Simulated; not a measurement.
Species: Li III. Configuration: 1s0.75 2s0.25 (fractional occupations, a model configuration). All-electron calculation, scalar-relativistic Kohn-Sham, BP86, spin-unpolarised, spherical densities, point nucleus; without spin polarisation the odd electron is poorly described. Program: a radial shooting solver on a logarithmic mesh with Libxc functionals.

Normalised radial functions P(r) = r R(r), r in bohr:

r,2s,2p
0.03314,0.0954,0.0026
0.04015,0.1131,0.0037
0.04865,0.1335,0.0054
0.05895,0.1565,0.0078
0.07142,0.1823,0.0113
0.08724,0.2115,0.0164
0.1057,0.2413,0.0234
0.1281,0.2713,0.0332
0.1552,0.2997,0.0468
0.188,0.3235,0.0654
0.2297,0.3392,0.0918
0.2783,0.3404,0.1254
0.3372,0.3220,0.1689
0.4086,0.2777,0.2235
0.495,0.2023,0.2897
0.6046,0.0873,0.3699
0.7326,-0.0561,0.4540
0.8877,-0.2230,0.5386
1.076,-0.3970,0.6144
1.303,-0.5552,0.6706
1.579,-0.6710,0.6950
1.929,-0.7159,0.6705
2.337,-0.6698,0.5915
2.832,-0.5451,0.4663
3.431,-0.3782,0.3199
4.157,-0.2191,0.1866
5.078,-0.1000,0.0873
6.153,-0.0368,0.0334
7.455,-0.0100,0.0097

2s: eigenvalue -21.552 eV, 1 radial node at r = 0.683 bohr, <r> = 2.22 bohr, 90 % of the charge inside 3.38 bohr. 2p (empty): eigenvalue -19.854 eV, 0 radial nodes, <r> = 1.97 bohr, 90 % of the charge inside 3.16 bohr.

Cost: the calculation behind this needed 0.06 s (wall time) on one thread of Intel Xeon Platinum 8259CL. The host was shared with other jobs, which can slow a run.
